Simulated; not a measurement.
Reaction (redistribution): `OC[SiH](O)[SiH3]` + `CO[SiH](O)F` → `CO[SiH](O)[SiH3]` + `OC[SiH](O)F`

Program: an electronic-structure code. Geometries: PBE0-D4/def2-TZVP. ΔE: electronic, gas phase. CCSD(T)/CBS adds triple-zeta CCSD(T) − MP2 to the extrapolated MP2 energy (def2 sets, frozen cores). DFT in def2-TZVPP. B3LYP here is the variant with VWN-RPA as its local correlation; programs differ in this. One conformer a species, not always the lowest.

`OC[SiH](O)[SiH3]`:

```xyz
13

O    -1.748   -1.889    0.734
C    -0.923   -0.774    1.041
Si   -0.372    0.090   -0.543
O     0.158   -1.100   -1.579
Si    1.287    1.703   -0.130
H    -1.345   -2.366    0.001
H    -0.057   -1.076    1.652
H    -1.515   -0.093    1.660
H    -1.552    0.691   -1.214
H     1.082   -1.348   -1.536
H     2.535    1.035    0.339
H     0.839    2.647    0.931
H     1.611    2.480   -1.357
```

`CO[SiH](O)F`:

Cartesian coordinates in Å:
```
C 1.035 1.195 0.362
O -0.196 0.504 0.415
Si -0.604 -0.764 -0.513
O -1.986 -1.397 0.047
F 0.588 -1.822 -0.450
H 1.164 1.702 -0.599
H 1.879 0.518 0.521
H 1.034 1.947 1.153
H -0.800 -0.428 -1.931
H -2.114 -1.454 0.995
```

`CO[SiH](O)[SiH3]`:

```xyz
13

C     0.616   -1.946    1.118
O     0.583   -0.598    0.701
Si   -0.559    0.017   -0.304
O    -0.494   -0.621   -1.823
Si   -0.167    2.326   -0.296
H     1.315   -2.029    1.952
H    -0.371   -2.285    1.453
H     0.954   -2.600    0.309
H    -1.909   -0.385    0.172
H     0.262   -0.394   -2.367
H     1.146    2.619   -0.938
H    -0.150    2.864    1.090
H    -1.225    3.033   -1.069
```

`OC[SiH](O)F`:

```xyz
10

O    -0.781   -1.494   -0.159
C    -0.979   -0.151    0.301
Si    0.576    0.824   -0.080
O     1.870    0.058    0.549
F     0.671    0.843   -1.681
H    -0.779   -1.482   -1.120
H    -1.135   -0.215    1.381
H    -1.889    0.293   -0.122
H     0.616    2.225    0.388
H     1.830   -0.902    0.543
```

```
             level  ΔE (kJ/mol)  difference from CCSD(T)/CBS
           PBE0-D4          6.2                          0.8
           ωB97M-V          4.0                         -1.4
             B3LYP          4.2                         -1.2
    MP2/def2-TZVPP          4.7                         -0.7
SCS-MP2/def2-TZVPP          3.9                         -1.5
CCSD(T)/def2-TZVPP          5.2                         -0.2
    MP2/def2-QZVPP          5.1                         -0.3
SCS-MP2/def2-QZVPP          4.3                         -1.1
      HF/CBS(def2)          6.4                          1.0
     MP2/CBS(def2)          5.0                         -0.4
       CCSD(T)/CBS          5.4                            0
```

Largest T1 diagnostic among the species: 0.012.

CCSD(T)/CBS has its own doubt, a few kJ/mol and more with outer-core shells, so smaller differences from it don't rank the levels.

Wall-clock times of runs on species here (10 to 13 atoms): PBE0-D4/def2-TZVPP single point (4 runs), 2.2 to 5.5 s each; B97M-V/def2-TZVPP single point (3 runs), 4 to 15 s each; wB97M-V/def2-TZVPP single point (4 runs), 9 to 18 s each; PBE0-D4/def2-TZVP relaxation (4 runs), 37 to 70 s each; PBE0-D4/def2-TZVP vibrational analysis (3 runs), 91 s to 4.1 min each; CCSD(T)/def2-TZVPP single point (4 runs), 2.1 to 5.9 min each. They ran on 4 threads of Arm Neoverse V1 (where recorded). Some hosts were shared, so the times are rough. The program was a development build.
